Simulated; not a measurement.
Species: C I. Configuration: [He] 2s2 3s2 (not the ground configuration). All-electron calculation, non-relativistic Kohn-Sham, exchange-only PBE, spin-polarised, spherical densities, point nucleus. Program: a radial shooting solver on a logarithmic mesh with Libxc functionals.

Local quantities along the radius. ELF = 1/(1 + alpha^2) is the electron localisation function; alpha = (tau - tau_W)/tau_unif compares the Pauli kinetic energy density with that of the uniform gas (summed over spins); r v_xc is r times the local exchange-correlation potential of spin up (hartree bohr); s = |grad rho|/(2 (3 pi^2)^(1/3) rho^(4/3)) is the reduced gradient.

r (bohr)    ELF       alpha    r v_xc       s
0.00834   1.000   1.472e-06  -0.07788  0.3967
0.009403  1.000   1.900e-06  -0.08288  0.3983
0.0106    1.000   2.456e-06  -0.08845  0.4002
0.01195   1.000   3.183e-06  -0.09467  0.4023
0.01348   1.000   4.134e-06   -0.1016  0.4047
0.0152    1.000   5.385e-06   -0.1093  0.4074
0.01713   1.000   7.035e-06   -0.1179  0.4105
0.01932   1.000   9.224e-06   -0.1274  0.4139
0.02178   1.000  0.00001214   -0.1379  0.4179
0.02456   1.000  0.00001605   -0.1494  0.4224
0.02769   1.000  0.00002133   -0.1621  0.4275
0.03122   1.000  0.00002850   -0.1761  0.4334
0.0352    1.000  0.00003833   -0.1913  0.4400
0.03969   1.000  0.00005192   -0.2078  0.4476
0.04475   1.000  0.00007090   -0.2256  0.4564
0.05045   1.000  0.00009772   -0.2448  0.4664
0.05643   1.000   0.0001331   -0.2639  0.4771
0.06363   1.000   0.0001873   -0.2855  0.4903
0.07174   1.000   0.0002671   -0.3081  0.5056
0.08089   1.000   0.0003865   -0.3316  0.5233
0.0912    1.000   0.0005686   -0.3556  0.5441
0.1028    1.000   0.0008524   -0.3797  0.5685
0.1159    1.000    0.001305   -0.4034  0.5972
0.1307    1.000    0.002047   -0.4261  0.6314
0.1474    1.000    0.003298   -0.4469  0.6723
0.1662    1.000    0.005478   -0.4649  0.7217
0.1874    1.000    0.009423   -0.4791  0.7817
0.2113    1.000     0.01686   -0.4882  0.8552
0.2382    0.999     0.03152   -0.4913  0.9458
0.2686    0.996     0.06191   -0.4874   1.058
0.3028    0.984      0.1283   -0.4767   1.196
0.3414    0.927      0.2802   -0.4612   1.360
0.3849    0.710      0.6387   -0.4456   1.541
0.434     0.318       1.465   -0.4368   1.695
0.4894    0.095       3.093   -0.4397   1.713
0.5517    0.037       5.091   -0.4416   1.450
0.6221    0.033       5.401   -0.3707  0.9349
0.7014    0.076       3.486   -0.3348  0.4857
0.7908    0.289       1.570   -0.4409  0.3181
0.8917    0.736      0.5994   -0.5292  0.3609
1.005     0.951      0.2280   -0.5714  0.4953
1.134     0.988      0.1112   -0.5819  0.6666
1.278     0.988      0.1082   -0.5703  0.8638
1.441     0.960      0.2050   -0.5428   1.091
1.625     0.794      0.5097   -0.5098   1.349
1.832     0.347       1.371   -0.4874   1.599
2.065     0.078       3.442   -0.4879   1.696
2.329     0.025       6.199   -0.4866   1.394
2.605     0.026       6.099   -0.3621  0.7943
2.937     0.093       3.119   -0.3839  0.3154
3.311     0.465       1.073   -0.5588  0.2816
3.733     0.900      0.3337   -0.6209  0.4699
4.209     0.989      0.1054   -0.6117  0.7158
4.746     0.999     0.03426   -0.5749  0.9861
5.351     1.000     0.01121   -0.5288   1.295
6.033     1.000    0.003573   -0.4854   1.675
6.803     1.000    0.001071   -0.4541   2.175
7.67      1.000   0.0002928   -0.4369   2.886
8.648     1.000  0.00007137   -0.4217   3.972
9.751     1.000  0.00001534   -0.3869   5.739
10.99     1.000   2.887e-06   -0.3225   8.743
12.4      1.000   4.681e-07   -0.2419   14.06
13.98     1.000   6.355e-08   -0.1652   23.95
15.76     1.000   6.949e-09   -0.1037   43.42

On this mesh the ELF has minima near r = 0.62, 2.3 bohr, which separate the shells, and maxima near 1.3 (0.99).

Time and hardware: the calculation behind this took 0.15 s on one thread of Intel Xeon Platinum 8259CL. The host was shared with other jobs, which can slow a run.
